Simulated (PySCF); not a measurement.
These 5 structures share the formula C5H10O3. Theory: PySCF 2.14.0, PBE0-D3(BJ)/def2-SVP geometry optimisation, gas phase. One conformer each; no zero-point energy, no entropy. No frequencies were run at this level. Point groups hold within 0.08 Å.

Question: Order them by energy at this level, lowest first, and give relative energies in kcal/mol.
A. `[CH3:1][CH2:2][O:3][C:4](=[O:5])[CH2:6][O:7][CH3:8]` with C1–C2–O3–C4 -179°, C2–O3–C4–O5 0°, O3–C4–C6–O7 -179°, C4–C6–O7–C8 -73°
B. `[CH3:1][O:2][C:3](=[O:4])[C@H:5]([CH3:6])[O:7][CH3:8]` with C1–O2–C3–O4 -1°, O2–C3–C5–C6 -64°, C3–C5–O7–C8 -72°
C. `[CH3:1][O:2][CH:3]([O:4][CH3:5])[C:6]([CH3:7])=[O:8]` with C1–O2–C3–O4 -66°, O2–C3–O4–C5 158°, O2–C3–C6–C7 34°
D. `[CH3:1][CH2:2][CH:3]1[O:4][CH2:5][O:6][CH2:7][O:8]1` with C1–C2–C3–O4 60°, C2–C3–O4–C5 176°, C3–O4–C5–O6 -57°, O4–C5–O6–C7 57°, C5–O6–C7–O8 -57°
E. `[CH3:1][O:2][CH2:3][CH2:4][O:5][C:6]([CH3:7])=[O:8]` with C1–O2–C3–C4 84°, O2–C3–C4–O5 -175°, C3–C4–O5–C6 -84°, C4–O5–C6–C7 -177°

Answer: B (0.0), A (0.3), E (0.6), D (3.1), C (16.3).

As drawn, the lowest has a C(=O)–O unit, which the highest lacks. Neighbours under 2.5 kcal/mol apart (COC(=O)[C@H](C)OC and CCOC(=O)COC; CCOC(=O)COC and COCCOC(C)=O; COCCOC(C)=O and CCC1OCOCO1) can change places with a better method, another conformer or zero-point energy.

```csv
SMILES,E (Eh),E rel (kcal/mol),dipole (D),point group,"A, B, C (MHz)"
COC(=O)[C@H](C)OC,-421.44209,0.0,2.31,C1,"3403, 1424, 1124"
CCOC(=O)COC,-421.44158,0.3,2.47,C1,"6273, 917.4, 854.2"
COCCOC(C)=O,-421.44119,0.6,2.87,C1,"6338, 869.6, 817.3"
CCC1OCOCO1,-421.43721,3.1,1.75,C1,"4587, 1489, 1200"
COC(OC)C(C)=O,-421.41611,16.3,2.23,C1,"2431, 1800, 1233"
```

Q: As an exercise, what shares would exp(−E/RT) give at 298.15 K from these electronic energies alone (no entropy, no degeneracies)?

A: RT = 0.592 kcal/mol: COC(=O)[C@H](C)OC 50.6 %, CCOC(=O)COC 29.6 %, COCCOC(C)=O 19.6 %, CCC1OCOCO1 0.3 %, COC(OC)C(C)=O under 0.1 %.

Timing: 5 timed runs behind this (PBE0-D3(BJ)/def2-SVP geometry optimisation; inputs of 18 atoms) needed 50 s to 2.6 min of wall time each (median 2.1 min), on one thread of various Arm Neoverse and Intel Xeon processors (where recorded). Some hosts were shared with other jobs, which can slow a run.
